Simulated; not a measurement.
The gradient vanishes at this geometry of RuH4.

```xyz
5

Ru    -0.0296     0.0347    -0.3736
H      0.3999    -0.6915     0.9915
H      1.5253     0.3217     0.1157
H     -0.7885     1.4213    -0.9275
H     -1.1071    -1.0861     0.1939
```
Charge 0, spin multiplicity 5.

Problem. Minimum or saddle, according to PBE0/def2-TZVP with def2 ECPs, unrestricted?

Solution. Minimum. Harmonic wavenumbers (cm⁻¹): 380, 495, 533, 633, 834, 1776 (the lowest ones). At this level the state lies 41.2 kcal/mol above the end found at multiplicity 1. At this point <S²> = 6.01. Spin–orbit coupling is left out, which matters for heavy atoms.
